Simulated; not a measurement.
Br III, 33 electrons, occupied as [Ar] 3d10 4s2 4p3. All-electron calculation, Dirac Kohn-Sham, HCTH/407, spin-unpolarised, spherical densities, finite nucleus; open shells fill j = l - 1/2 first; Fermi nuclear charge, rms radius 4.1629 fm. Program: a radial shooting solver on a logarithmic mesh with Libxc functionals.

Normalised radial functions P(r) = r R(r) (large component), r in bohr:

```
   r/bohr * 3d5/2, o 4p3/2, + 5s1/2 (the largest magnitude, 1.28, reaches the edge; | marks zero, & curves that meet)
 0.005181                             &+
  0.00691                             &+
 0.009217                             &+
  0.01229                             &+
   0.0164                             *&
  0.02187                             *o+
  0.02917                             *+o
   0.0389                             |&o
  0.05147                             +* o
  0.06865                            +| * o
  0.09156                           + |   *o
   0.1221                          +  |    o *
   0.1629                           + |  o        *
   0.2172                            o+                 *
   0.2898                        o    | +                     *
   0.3865                     o       |   +                      *
   0.5113                      o      |  +                       *
    0.682                            &|                     *
   0.9096                        +    |       o      *
    1.213                      +      |       *      o
    1.618                         +   |  *             o
    2.158                             |*  +         o
    2.879                             *       o  +
    3.839                             *  o         +
     5.08                             *o       +
    6.775                             &  +
    9.037                             &+
    12.05                             &
```

3d5/2: eigenvalue -91.837 eV, 0 radial nodes, <r> = 0.587 bohr, 90 % of the charge inside 0.966 bohr. 4p3/2: eigenvalue -28.190 eV, 2 radial nodes at r = 0.202, 0.702 bohr, <r> = 1.86 bohr, 90 % of the charge inside 2.78 bohr. 5s1/2 (empty): eigenvalue -12.169 eV, 4 radial nodes at r = 0.0547, 0.223, 0.651, 1.89 bohr, <r> = 3.85 bohr, 90 % of the charge inside 5.47 bohr.

Timing: the run behind this took 0.19 s on one thread (processor not recorded).
